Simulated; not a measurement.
The structure below was handed to an optimiser as a first guess. [BrF2]+, start shape: bent 150.

```xyz
3

Br     0.0000     0.0000    -0.3112
F      1.7420     0.0000     0.1556
F     -1.7420     0.0000     0.1556
```
Charge +1, spin multiplicity 1.

### Question
Describe the outcome of relaxing it with PBE/def2-TZVP, restricted as run.

### Answer
After 7 energy evaluations the energy has fallen by 1.28 eV and the intended bonds are there, in a shape that is bent, 100°. The end point (C2v): minimum.

Final geometry:
Bonds (Å): Br1–F2 1.710, Br1–F3 1.710; angles (°): F2–Br1–F3 100.4.

Bonds are judged by distance (1.2 times the sum of covalent radii, 1.32 for bridging hydrogen, 1.5 where pieces are held stiffly; atoms across a flat four-ring of two O, N, S or halogen bridges, and doubly bridged s-block atoms, are not joined).
